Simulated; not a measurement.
The numbers below are computed, except where a source is named.
All-electron atom: Lv in [Rn] 5f14 6d8 7s2 7p6 (a chosen configuration; the ground configuration is not known).

Level of theory: scalar-relativistic Kohn-Sham, PBE, spin-polarised, spherical densities, finite nucleus; open shells are filled with parallel spins first (spin-orbit coupling, left out, can overturn this in heavy ions); Fermi nuclear charge, rms radius 6.12 fm (estimated from 0.836 A^(1/3) + 0.57 fm) (a radial shooting solver on a logarithmic mesh with Libxc functionals).

Energy parts (eV):
total: -1405290.22
kinetic: 1924226.61
electron-nucleus: -3801326.30
Hartree: 491684.75
exchange-correlation: -19875.27

Orbitals (lengths in bohr, moments of r in powers of bohr; <r^-3> diverges for s and p1/2; r(max) is where P^2 peaks; r(90%) holds 90 % of the orbital's charge):
| orbital | occ. | eigenvalue (eV) | r(max) | <r^-3> | r(90%) | <r^2> |
|---|---|---|---|---|---|---|
| 1s up | 1 | -212006.7 | 0.004747 | - | 0.0176 | 0.0001233 |
| 1s down | 1 | -212006.7 | 0.004747 | - | 0.0176 | 0.0001233 |
| 2s up | 1 | -43973.58 | 0.03187 | - | 0.0611 | 0.001784 |
| 2s down | 1 | -43973.47 | 0.03187 | - | 0.0611 | 0.001784 |
| 2p up | 3 | -32125.72 | 0.03033 | 138300 | 0.0654 | 0.001944 |
| 2p down | 3 | -32125.61 | 0.03033 | 138300 | 0.0654 | 0.001944 |
| 3s up | 1 | -11904.83 | 0.09304 | - | 0.149 | 0.01171 |
| 3s down | 1 | -11904.78 | 0.09304 | - | 0.149 | 0.01171 |
| 3p up | 3 | -8760.817 | 0.1030 | 36990 | 0.168 | 0.01456 |
| 3p down | 3 | -8760.761 | 0.1030 | 36990 | 0.168 | 0.01456 |
| 3d up | 5 | -6995.601 | 0.08572 | 3062 | 0.160 | 0.01255 |
| 3d down | 5 | -6995.509 | 0.08572 | 3062 | 0.160 | 0.01255 |
| 4s up | 1 | -3477.680 | 0.2066 | - | 0.308 | 0.05225 |
| 4s down | 1 | -3477.572 | 0.2066 | - | 0.308 | 0.05225 |
| 4p up | 3 | -2462.255 | 0.2347 | 10910 | 0.352 | 0.06798 |
| 4p down | 3 | -2462.163 | 0.2347 | 10910 | 0.352 | 0.06798 |
| 4d up | 5 | -1791.889 | 0.2379 | 856.1 | 0.372 | 0.07351 |
| 4d down | 5 | -1791.779 | 0.2379 | 856.1 | 0.372 | 0.07351 |
| 4f up | 7 | -1188.729 | 0.1998 | 200.9 | 0.363 | 0.06582 |
| 4f down | 7 | -1188.623 | 0.1998 | 200.9 | 0.363 | 0.06582 |
| 5s up | 1 | -948.5123 | 0.4100 | - | 0.592 | 0.1988 |
| 5s down | 1 | -948.2751 | 0.4100 | - | 0.592 | 0.1988 |
| 5p up | 3 | -607.3812 | 0.4750 | 3206 | 0.696 | 0.2723 |
| 5p down | 3 | -607.1740 | 0.4750 | 3205 | 0.696 | 0.2723 |
| 5d up | 5 | -359.6197 | 0.5211 | 225.2 | 0.794 | 0.3457 |
| 5d down | 5 | -359.4163 | 0.5211 | 225.2 | 0.793 | 0.3455 |
| 6s up | 1 | -200.4564 | 0.7996 | - | 1.18 | 0.7846 |
| 6s down | 1 | -199.7532 | 0.7988 | - | 1.17 | 0.7817 |
| 5f up | 7 | -135.4252 | 0.5657 | 40.64 | 0.953 | 0.4718 |
| 5f down | 7 | -135.1092 | 0.5656 | 40.73 | 0.951 | 0.4703 |
| 6p up | 3 | -103.3214 | 0.9716 | 718.9 | 1.47 | 1.211 |
| 6p down | 3 | -102.0691 | 0.9696 | 724.7 | 1.47 | 1.208 |
| 6d up | 5 | -33.6786 | 1.198 | 36.12 | 1.97 | 2.087 |
| 6d down | 3 | -32.2725 | 1.197 | 35.99 | 1.99 | 2.109 |
| 7s up | 1 | -25.9761 | 1.692 | - | 2.66 | 3.909 |
| 7s down | 1 | -25.1181 | 1.701 | - | 2.69 | 3.988 |
| 7p up | 3 | -7.0935 | 2.333 | 86.01 | 4.06 | 8.644 |
| 7p down | 3 | -6.8591 | 2.359 | 81.85 | 4.12 | 8.880 |

The highest occupied level is 7p down at -6.859 eV. The spin density at the nucleus is 6.1 e/bohr^3 (1s -1.3, 2s -15.5, 3s 7.2, 4s 9.8, 5s -2.0, 6s -144.3, 7s 152.1). The electron density at the nucleus is 5.917e+07 e/bohr^3 (large components only). Spin moment in Bohr magnetons: 2.

The calculation behind this took 0.43 s on one thread (processor not recorded).
